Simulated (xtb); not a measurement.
xtb input (GFN2-xTB):

```bash
xtb mol.xyz --gfn 2 --ohess tight --chrg 0 --uhf 1
```
mol.xyz:
```
9

O     -1.37835905    -2.31099101    -0.67391102
C     -0.66169631    -1.33987177    -0.44109633
C      0.79225508    -1.24768950    -0.71284141
C      1.43997804    -0.11723405    -0.33345122
Se     0.18167321     1.07968962     0.45926245
C     -1.13369947    -0.12998027     0.14867104
H      1.28892424    -2.13255542    -1.17057278
H      2.46067030     0.17464951    -0.43998947
H     -2.13466961    -0.02204530     0.48752548
```

Output:

```
           -------------------------------------------------
          |                Calculation Setup                |
           -------------------------------------------------

           -------------------------------------------------
          |                 G F N 2 - x T B                 |
           -------------------------------------------------

        Reference                      10.1021/acs.jctc.8b01176
      * Hamiltonian:
        H0-scaling (s, p, d)           1.850000    2.230000    2.230000
        zeta-weighting                 0.500000
      * Dispersion:
        s8                             2.700000
        a1                             0.520000
        a2                             5.000000
        s9                             5.000000
      * Repulsion:
        kExp                           1.500000    1.000000
        rExp                           1.000000
      * Coulomb:
        alpha                          2.000000
        third order                    shell-resolved
        anisotropic                    true
        a3                             3.000000
        a5                             4.000000
        cn-shift                       1.200000
        cn-exp                         4.000000
        max-rad                        5.000000

          ...................................................
          :                      SETUP                      :
          :.................................................:
          :  # basis functions                  33          :
          :  # atomic orbitals                  32          :
          :  # shells                           16          :
          :  # electrons                        31          :
          :  max. iterations                   250          :
          :  Hamiltonian                  GFN2-xTB          :
          :  restarted?                      false          :
          :  GBSA solvation                  false          :
          :  PC potential                    false          :
          :  electronic temp.          300.0000000     K    :
          :  accuracy                    1.0000000          :
          :  -> integral cutoff          0.2500000E+02      :
          :  -> integral neglect         0.1000000E-07      :
          :  -> SCF convergence          0.1000000E-05 Eh   :
          :  -> wf. convergence          0.1000000E-03 e    :
          :  Broyden damping             0.4000000          :
          :  net charge                          0          :
          :  unpaired electrons                  1          :
          ...................................................

 iter      E             dE          RMSdq      gap      omega  full diag
   1    -17.4050398 -0.174050E+02  0.491E+00    3.02       0.0  T
   2    -17.4244237 -0.193839E-01  0.289E+00    2.57       1.0  T
   3    -17.4215927  0.283097E-02  0.203E+00    2.85       1.0  T
   4    -17.4351020 -0.135093E-01  0.675E-01    2.74       1.0  T
   5    -17.4373359 -0.223391E-02  0.256E-01    2.76       1.0  T
   6    -17.4374467 -0.110772E-03  0.118E-01    2.74       1.0  T
[...]

 * 6 selected distances

     #   Z          #   Z                                           value/Å
     1   8 O        2   6 C                                       1.2258932
     3   6 C        4   6 C                                       1.3328808
     5  34 Se       6   6 C                                       1.8086484 (max)
     3   6 C        7   1 H                                       1.0762512
     4   6 C        8   1 H                                       1.0755093 (min)
     6   6 C        9   1 H                                       1.0757166

 * 4 distinct bonds (by element types)

   Z      Z             #   av. dist./Å        max./Å        min./Å
   1 H    6 C           3     1.0758257     1.0762512     1.0755093
   6 C    6 C           1     1.3328808     1.3328808     1.3328808
   6 C    8 O           1     1.2258932     1.2258932     1.2258932
   6 C   34 Se          1     1.8086484     1.8086484     1.8086484

           -------------------------------------------------
          |               Frequency Printout                |
           -------------------------------------------------
 projected vibrational frequencies (cm⁻¹)
eigval :       -0.00    -0.00    -0.00     0.00     0.00     0.00
eigval :      174.56   323.76   388.24   417.04   557.46   592.58
eigval :      624.99   685.29   757.91   800.81   838.35   902.23
eigval :     1040.70  1108.15  1167.81  1205.56  1560.60  1609.93
eigval :     3105.57  3116.16  3124.64
 reduced masses (amu)
   1: 17.31   2: 41.65   3: 59.57   4: 57.88   5: 21.99   6: 25.93   7: 16.78   8: 12.52
   9: 40.13  10: 17.64  11: 17.36  12:  5.61  13:  5.98  14: 12.64  15:  5.01  16: 14.10
  17:  3.46  18:  8.18  19:  2.42  20:  4.82  21:  9.62  22:  6.98  23: 11.60  24: 13.32
  25:  1.82  26:  1.84  27:  1.92
 IR intensities (km·mol⁻¹)
   1:  1.37   2:  0.25   3:  0.45   4:  0.88   5:  1.08   6:  1.01   7:  3.11   8:  3.00
   9:  4.02  10:  5.48  11:  9.60  12:  4.71  13:  9.32  14:  1.26  15: 47.77  16: 16.12
  17:  7.09  18:  1.56  19:  1.22  20: 12.09  21:  2.07  22: 34.23  23: 92.44  24:267.20
  25:  3.32  26:  1.60  27:  3.49
 Raman intensities (Ä⁴*amu⁻¹)
   1:  0.00   2:  0.00   3:  0.00   4:  0.00   5:  0.00   6:  0.00   7:  0.00   8:  0.00
   9:  0.00  10:  0.00  11:  0.00  12:  0.00  13:  0.00  14:  0.00  15:  0.00  16:  0.00
  17:  0.00  18:  0.00  19:  0.00  20:  0.00  21:  0.00  22:  0.00  23:  0.00  24:  0.00
  25:  0.00  26:  0.00  27:  0.00
 output can be read by thermo (or use thermo option).
 writing <g98.out> molden fake output.
 recommended (thermochemical) frequency scaling factor: 1.0
           -------------------------------------------------
          |             Thermodynamic Functions             |
           -------------------------------------------------

cs  symmetry found (for desy threshold:  0.10E+00) used in thermo

          ...................................................
          :                      SETUP                      :
          :.................................................:
          :  # frequencies                          21      :
          :  # imaginary freq.                       0      :
          :  linear?                             false      :
          :  only rotor calc.                    false      :
          :  symmetry                               cs      :
          :  rotational number                       1      :
          :  scaling factor                  1.0000000      :
          :  rotor cutoff                   50.0000000 cm⁻¹ :
          :  imag. cutoff                  -20.0000000 cm⁻¹ :
          :.................................................:

    mode    ω/cm⁻¹     T·S(HO)/kcal·mol⁻¹    T·S(FR)/kcal·mol⁻¹   T·S(vib)
   ------------------------------------------------------------------------
Note: The following floating-point exceptions are signalling: IEEE_UNDERFLOW_FLAG IEEE_DENORMAL
normal termination of xtb
       1    174.56    -0.71133 ( 99.33%)    -0.68605 (  0.67%)    -0.71116
   ------------------------------------------------------------------------

   temp. (K)  partition function   enthalpy   heat capacity  entropy
                                   cal/mol     cal/K/mol   cal/K/mol   J/K/mol
 298.15  VIB   4.15                 1638.297     14.038      8.322
         ROT  0.214E+06              888.752      2.981     27.368
         INT  0.886E+06             2527.050     17.019     35.690
         TR   0.171E+28             1481.254      4.968     40.828
         TOT                        4008.3037    21.9872    76.5180   320.1511

       T/K    H(0)-H(T)+PV         H(T)/Eh          T*S/Eh         G(T)/Eh
   ------------------------------------------------------------------------
    298.15    0.638764E-02    0.612968E-01    0.363561E-01    0.249407E-01
   ------------------------------------------------------------------------

         :::::::::::::::::::::::::::::::::::::::::::::::::::::
         ::                  THERMODYNAMIC                  ::
         :::::::::::::::::::::::::::::::::::::::::::::::::::::
         :: total free energy         -17.223418501921 Eh   ::
         ::.................................................::
         :: total energy              -17.248359179682 Eh   ::
         :: zero point energy           0.054909187135 Eh   ::
         :: G(RRHO) w/o ZPVE           -0.029968509374 Eh   ::
         :: G(RRHO) contrib.            0.024940677761 Eh   ::
         :::::::::::::::::::::::::::::::::::::::::::::::::::::

optimized geometry written to: xtbopt.xyz

           -------------------------------------------------
          | TOTAL ENERGY              -17.248359179682 Eh   |
          | TOTAL ENTHALPY            -17.187062354064 Eh   |
          | TOTAL FREE ENERGY         -17.223418501921 Eh   |
          | GRADIENT NORM               0.000342804226 Eh/α |
          | HOMO-LUMO GAP               2.789773791551 eV   |
           -------------------------------------------------

------------------------------------------------------------------------
------------------------------------------------------------------------
 total:
 SCF:
 ANC optimizer:
 analytical hessian:
```
